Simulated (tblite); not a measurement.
Species: C4H6Ge2O (charge +1 and doublet state).
Numbering: `[CH:1]#[C:2][Ge@@H:3]([C:4]=[CH+:5])[O:6][GeH3:7]` (hydrogens: H8 on C1; H9 on Ge3; H10 on C5; H11, H12, H13 on Ge7)
Bond orders are those of one Lewis drawing.

Computed with GFN2-xTB (tblite), gas phase: L-BFGS steps from a force-field or distance-geometry start until the largest atomic force falls under 0.01 eV/Å.

At the end of the run (lengths in Å): C4=C5 1.207, Ge3–O6 1.750, Ge7–H11 1.498, O6–Ge7 1.744, C2–Ge3 1.904, Ge3–H9 1.522, Ge7–H12 1.521, Ge3–O6–Ge7 168.8°, C1–C2–Ge3 178.8°, C2–Ge3–C4 115.3°, C4–Ge3–O6 110.6°, H11–Ge7–O6–Ge3 -11°, H9–Ge3–O6–Ge7 123°.

Question: These geometries were met on the way; a selection of coordinates is given. Order them by energy above the end point, lowest first.
A. C4=C5 1.317, Ge3–O6 1.765, Ge7–H11 1.552, O6–Ge7 1.791, C2–Ge3 1.919, Ge3–H9 1.562, Ge7–H12 1.541, Ge3–O6–Ge7 112.8°, C1–C2–Ge3 179.2°, C2–Ge3–C4 109.1°, C4–Ge3–O6 109.9°, H11–Ge7–O6–Ge3 -165°, H9–Ge3–O6–Ge7 -83°
B. C4=C5 1.222, Ge3–O6 1.775, Ge7–H11 1.516, O6–Ge7 1.788, C2–Ge3 1.930, Ge3–H9 1.532, Ge7–H12 1.534, Ge3–O6–Ge7 115.2°, C1–C2–Ge3 178.9°, C2–Ge3–C4 107.8°, C4–Ge3–O6 109.2°, H11–Ge7–O6–Ge3 -166°, H9–Ge3–O6–Ge7 -82°
C. C4=C5 1.216, Ge3–O6 1.805, Ge7–H11 1.514, O6–Ge7 1.755, C2–Ge3 1.946, Ge3–H9 1.542, Ge7–H12 1.551, Ge3–O6–Ge7 134.3°, C1–C2–Ge3 170.4°, C2–Ge3–C4 104.5°, C4–Ge3–O6 104.3°, H11–Ge7–O6–Ge3 -161°, H9–Ge3–O6–Ge7 -98°
D. C4=C5 1.206, Ge3–O6 1.757, Ge7–H11 1.491, O6–Ge7 1.748, C2–Ge3 1.899, Ge3–H9 1.530, Ge7–H12 1.515, Ge3–O6–Ge7 139.8°, C1–C2–Ge3 163.2°, C2–Ge3–C4 107.7°, C4–Ge3–O6 106.7°, H11–Ge7–O6–Ge3 -150°, H9–Ge3–O6–Ge7 -115°
E. C4=C5 1.214, Ge3–O6 1.753, Ge7–H11 1.490, O6–Ge7 1.744, C2–Ge3 1.885, Ge3–H9 1.488, Ge7–H12 1.509, Ge3–O6–Ge7 127.0°, C1–C2–Ge3 179.0°, C2–Ge3–C4 104.2°, C4–Ge3–O6 105.6°, H11–Ge7–O6–Ge3 -167°, H9–Ge3–O6–Ge7 -87°

Answer: D (0.208 eV), C (0.337 eV), E (0.555 eV), B (0.893 eV), A (1.439 eV).

| step | E above end (eV) | rms distance from the end, all atoms (Å) | largest force (eV/Å) | rms shift of all bonds from the end (Å) |
| --- | --- | --- | --- | --- |
| 22 | 0.208 | 0.723 | 0.327 | 0.006 |
| 15 | 0.337 | 0.787 | 1.108 | 0.024 |
| 9 | 0.555 | 0.848 | 0.557 | 0.014 |
| 3 | 0.893 | 0.901 | 1.291 | 0.020 |
| 0 | 1.439 | 0.912 | 7.218 | 0.042 |

Rows stand in the order of the answer.

Cost: the GFN2-xTB geometry optimisation behind this (13 atoms in its input) took 0.97 s on one thread of Arm Neoverse V1, with a peak memory of 0.18 GiB. The host was shared with other jobs, which can slow a run.
